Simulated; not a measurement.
Reactions of C5H13Cl2NOZr, SMILES `C[O][Zr]([Cl])([Cl])[NH]C(C)(C)C`.

Program: an electronic-structure code. Geometries: PBE0-D4/def2-TZVP. ΔE: electronic, gas phase. CCSD(T)/CBS is the MP2 limit (def2-TZVPP, def2-QZVPP) plus CCSD(T) − MP2 in def2-TZVPP, frozen cores. This one scheme is used for every species. DFT in def2-TZVPP. def2 core potentials past Kr. For Zr outer-core shells are correlated without core-valence functions, which leaves a few kJ/mol of doubt a bond. One conformer a species, not always the lowest.

| reaction | CCSD(T)/CBS(def2) (kJ/mol) |
| --- | --- |
| `C[O][Zr]([Cl])([Cl])[NH]C(C)(C)C` + `C#C` → `C#[C][Zr]([Cl])([Cl])[O]C` + `CC(C)(C)N` | 51 |
| `C[O][Zr]([Cl])([Cl])[NH]C(C)(C)C` + CH₃NH₂ → `C[NH][Zr]([Cl])([Cl])[O]C` + `CC(C)(C)N` | 5 |
| `C[O][Zr]([Cl])([Cl])[NH]C(C)(C)C` + `CNN` → `C[NH][Zr]([Cl])([Cl])[O]C` + `CC(C)(C)NN` | ? |
| `C[O][Zr]([Cl])([Cl])[NH]C(C)(C)C` + CH₄ → `C[O][Zr]([CH3])([Cl])[Cl]` + `CC(C)(C)N` | 125 |

Question: Fill in the missing values. (An estimate is asked.)

Answer: Computed: `C[O][Zr]([Cl])([Cl])[NH]C(C)(C)C` + `CNN` → `C[NH][Zr]([Cl])([Cl])[O]C` + `CC(C)(C)NN`: +6.6 kJ/mol.

Largest T1 diagnostic: 0.016, for `C#[C][Zr]([Cl])([Cl])[O]C`.

Wall-clock times of runs on species here: PBE0-D4/def2-TZVP vibrational analysis (8 runs), 1.7 s to 5.1 min each. They ran on 2 to 4 threads (processor not recorded), plus one NVIDIA H100 GPU for 3 of the runs. Some shared GPUs; development build.
